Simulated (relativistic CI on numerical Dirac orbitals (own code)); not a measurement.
**At III: computed level list**

These numbers are calculated, not measured: Dirac-Coulomb-Breit CI, KLI orbitals optimised for each configuration, QED by a radiative potential, valence Slater integrals scaled by 0.85, P86 correlation estimate, and configurations built on the next ion tied to the tabulated ionisation energy (semi-empirical) (own radial code, finite nucleus).

CI space (outside the closed core [Xe] 4f14 5d10): 6s2 6p3, 6s2 6p2 6d, 6s2 6p2 7s, 6s2 6p2 7p, 6s2 6p2 7d, 6s2 6p2 8s, 6s2 6p2 6f, 6s2 6p2 7f, 6s 6p4, 6s2 6p 6d2, 6p5, 6s 6p3 6d, 6s2 6p 5f2, 6s2 6p2 5f, 6s2 6p2 8p, 6s2 6p 6f2, 6s2 6p2 5g, 6s 6p3 6f, 6s2 6p2 8d, 6s2 6p2 8f, 6s2 6p 5f 6d, 6p3 6d2, 6s 6p3 7s, 6s2 6p 7s2. Levels of other configurations are missing.

The lowest level is 6s2 6p3 4S°_3/2, with 44 % of that term; Hund's rules for 6s2 6p3 give 4S° with J = 3/2, in agreement.

```tsv
No.	Configuration	Term	J	E (cm⁻¹)	%	Landé g
1	6s2 6p3	4S°	3/2	0.0	44	1.523
2	6s2 6p3	2D°	3/2	23232.0	51	1.346
3	6s2 6p3	2D°	5/2	29273.2	97	1.200
4	6s2 6p3	2P°	1/2	37836.5	98	0.666
5	6s2 6p3	2P°	3/2	61704.1	58	1.267
6	6p2(3P) 7s	4P	1/2	94933.1	57	2.082
7	6p2(3P) 6d	4F	3/2	96869.8	41	0.793
8	6p2(3P) 6d	4P	5/2	100289.5	21	1.309
9	6s 6p4(3P)‡	4P	5/2	112116.1	45	1.372
10	6p2(3P) 7p	4D°	1/2	116920.8	45	0.677
11	6p2(3P) 6d	4F	3/2	118107.2	32	1.068
12	6p2(3P) 7s	4P	3/2	119802.2	82	1.685
13	6p2(3P) 7s	2P	1/2	120307.5	39	1.255
14	6s 6p4(3P)‡	4P	1/2	122120.5	25	2.149
15	6p2(1D) 6d	2F	5/2	122594.6	52	0.956
16	6p2(3P) 6d	4F	7/2	123286.9	60	1.288
17	6p2(3P) 6d	4D	1/2	123808.3	63	0.410
18	6p2(3P) 7p	4D°	3/2	124341.8	27	1.344
19	6p2(3P) 6d	2P	3/2	124429.8	23	1.384
20	6p2(3P) 6d	4D	3/2	124903.6	45	1.044
21	6p2(1D) 7s	2D	5/2	125491.5	46	1.370
22	6p2(1D) 6d	2F	7/2	126753.4	44	1.165
23	6p2(1D) 7s	2D	3/2	127179.5	35	1.141
24	6p2(1D) 6d	2D	5/2	127931.5	27	1.197
25	6p2(3P) 6d	4F	9/2	128761.2	54	1.230
26	6p2(3P) 6d	2D	5/2	136224.4	32	1.253
27	6p2(3P) 6d	2P	1/2	138018.8	59	0.887
28	6p2(1D) 6d	2G	7/2	139172.1	46	1.055
29	6p2(3P) 6d	2D	3/2	139187.8	44	0.982
30	6p2(3P) 5f	4G°	5/2	140681.7	39	0.836
31	6p2(1D) 6d	2D	5/2	140739.0	36	1.254
32	6p2(1S) 5f	2F°	7/2	141766.0	23	1.150
33	6p2(3P) 7p	2S°	1/2	142147.4	35	1.545
34	6s 6p4(3P)‡	4P	3/2	143761.3	41	1.429
35	6p2(3P) 7p	4D°	3/2	143925.1	57	1.194
36	6s 6p4(3P)‡	4P	1/2	146533.1	30	1.998
37	6p2(3P) 7p	4D°	5/2	148503.5	56	1.200
38	6p2(3P) 7p	4P°	5/2	149424.2	39	1.376
39	6p2(3P) 7p	2D°	3/2	149678.5	45	1.356
40	6s 6p4(1D)‡	2D	3/2	150038.0	33	0.985
41	6p2(3P) 7p	4P°	1/2	150587.1	51	1.871
42	6p2(3P) 8s	4P	1/2	150913.7	51	2.033
43	6p2(3P) 7p	4P°	3/2	152198.2	43	1.319
44	6s 6p4(1D)‡	2D	5/2	152716.0	33	1.308
45	6p2(3P) 7d	4F	3/2	153572.6	37	0.821
46	6p2(3P) 7p	4D°	7/2	154961.1	49	1.282
47	6p2(1D) 7p	2P°	3/2	155405.5	56	1.331
48	6p2(3P) 7d	4D	5/2	155990.5	16	1.257
49	6p2(3P) 7s	4P	5/2	156678.2	36	1.346
50	6p2(1D) 7p	2D°	5/2	157170.7	56	1.190
51	6p2(1D) 6d	2F	7/2	157627.9	50	1.246
52	6p2(3P) 7p	2P°	1/2	157974.6	46	0.736
53	6p2(1D) 7s	2D	3/2	158578.7	39	1.161
54	6p2(1D) 6d	2G	9/2	159401.4	53	1.215
55	6p2(1D) 6d	2P	1/2	159865.7	54	1.079
56	6p2(3P) 7p	2P°	1/2	160760.0	34	0.720
57	6p2(3P) 6d	4P	1/2	161210.7	33	1.927
58	6p2(3P) 8p	4D°	3/2	162832.1	23	1.339
59	6p2(3P) 5f	2D°	5/2	164554.4	35	0.901
60	6p2(3P) 5f	4G°	7/2	164661.2	54	1.052
61	6p2(3P) 5f	4G°	9/2	165112.3	55	1.219
62	6p2(3P) 6d	2F	7/2	165677.7	54	1.089
63	6s 6p4(3P)‡	2P	3/2	165799.8	30	1.118
64	6p2(3P) 5f	2G°	7/2	166086.2	45	1.148
65	6p2(1D) 5f	2G°	7/2	166851.6	25	1.069
66	6p2(3P) 6f	4G°	5/2	167037.0	24	0.905
67	6p2(3P) 5f	4F°	3/2	167488.6	64	0.615
68	6p2(3P) 5f	4D°	5/2	167745.3	42	1.190
69	6p2(1D) 6d	2F	5/2	168989.2	31	1.095
70	6p2(1D) 5f	2G°	9/2	169157.6	48	1.150
```

Energies count from the lowest computed level; ° marks odd parity. Percentages are summed over parent terms; the parents shown are those of the largest component, closed shells are left out there. ‡ marks configurations that were not tied to measured data.

The mean weight of the leading LS term, summed over parents, in these 70 levels is 44 %, and that of the leading jj configuration (from the same eigenvectors) 74 %, so jj coupling describes them better and the LS labels are nominal.

Configurations that consist of the next ion and one excited electron were tied to the tabulated ionisation energy; Rydberg ones are usually within 1,000 to 3,000 cm⁻¹ and the lowest ones within about 6,000 (9,000 in d shells), while levels on excited terms of the next ion carry the error of that term, and the other configurations can be misplaced by 10,000 cm⁻¹ or more. Rates follow the energies as ν³ (E1, M1) or ν⁵ (E2), so rates, branching and lifetimes can be off by large factors. The fine structure of a lone outer electron comes out too small, for d and f at times inverted, and misplaced configurations move strength between like terms.

LS names give the leading component of a level, which can be under half, so a name can repeat, a term be missing and a line seem to break the LS rules.

Timing: the calculation behind this took 7.6 s of wall time on one thread (processor not recorded).
